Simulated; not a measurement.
Reactions of `CBC`.

Program: an electronic-structure code. Geometries: PBE0-D4/def2-TZVP. ΔE: electronic, gas phase. CCSD(T)/CBS adds triple-zeta CCSD(T) − MP2 to the extrapolated MP2 energy (def2 sets, frozen cores). This one scheme is used for every species. DFT in def2-TZVPP. B3LYP here is the variant with VWN-RPA as its local correlation; programs differ in this. Elements past krypton have def2 core potentials. For I, Se, Te outer-core shells are correlated without core-valence functions, which leaves a few kJ/mol of doubt a bond. Scalar relativity is left out up to krypton. Each species was taken in one conformer, which may not be the lowest. Close contacts that the SMILES don't draw, and that count in the energies: S···B 2.35 Å in `CB(C)CS`; Al···I 2.94 Å in `C=C(I)[CH2][AlH2]`.

```json
{"reaction": "`CBC` + `COCS` → `CB(C)CS` + CH₃OH", "CCSD(T)/CBS(def2) (kJ/mol)": "-82"}
{"reaction": "`CBC` + `CNC=[Se]` → `CBNC=[Se]` + ethane", "CCSD(T)/CBS(def2) (kJ/mol)": "-126"}
{"reaction": "`CBC` + `NC(F)O[SiH3]` → `CB(C)N` + `FCO[SiH3]`", "CCSD(T)/CBS(def2) (kJ/mol)": "-154"}
{"reaction": "`CBC` + `[SiH3]S` → `CBS[SiH3]` + CH₄", "CCSD(T)/CBS(def2) (kJ/mol)": "?"}
{"reaction": "`CBC` + `O[SiH2][SiH2][ZnH]` → `C[B](C)[ZnH]` + `O[SiH2][SiH3]`", "CCSD(T)/CBS(def2) (kJ/mol)": "63"}
{"reaction": "`CBC` + `C#COC=O` → `C#CB(C)C` + `O=CO`", "CCSD(T)/CBS(def2) (kJ/mol)": "-184"}
{"reaction": "`CBC` + `C=C(I)[CH2][AlH2]` → `C=C(I)BC` + `C[CH2][AlH2]`", "CCSD(T)/CBS(def2) (kJ/mol)": "?"}
{"reaction": "`CBC` + H₂Te → `CB[TeH]` + CH₄", "CCSD(T)/CBS(def2) (kJ/mol)": "-81"}
{"reaction": "`CBC` + `S[Si]S` → `CS[Si]S` + `BC`", "CCSD(T)/CBS(def2) (kJ/mol)": "60"}
{"reaction": "`CBC` + `[NH2][AlH][OH]` → `C[NH][AlH][OH]` + `BC`", "CCSD(T)/CBS(def2) (kJ/mol)": "?"}
```

**Question.** Fill in the missing values. (Estimate.)

**Answer.** The calculation gave: `CBC` + `[SiH3]S` → `CBS[SiH3]` + CH₄: -94.3 kJ/mol; `CBC` + `C=C(I)[CH2][AlH2]` → `C=C(I)BC` + `C[CH2][AlH2]`: +21.0 kJ/mol; `CBC` + `[NH2][AlH][OH]` → `C[NH][AlH][OH]` + `BC`: +97.8 kJ/mol.

Largest T1 diagnostic: 0.017, for `CBNC=[Se]`.

Wall-clock times of runs on species here (3 to 14 atoms): PBE0-D4/def2-TZVPP single point (29 runs), 0.25 to 7 s each on 2 to 4 threads; CCSD(T)/def2-TZVPP single point (27 runs), 0.55 s to 7.6 min each on 2 to 4 threads, plus one NVIDIA H100 GPU for 4 of the runs; PBE0-D4/def2-TZVP relaxation (29 runs), 0.85 to 81 s each on 2 to 4 threads; PBE0-D4/def2-TZVP vibrational analysis (23 runs), 1.5 s to 7.5 min each on 2 to 4 threads. They ran on various AMD EPYC, Arm Neoverse and Intel Xeon processors (where recorded). Some hosts and some GPUs were shared, so the times are rough. The program was a development build.
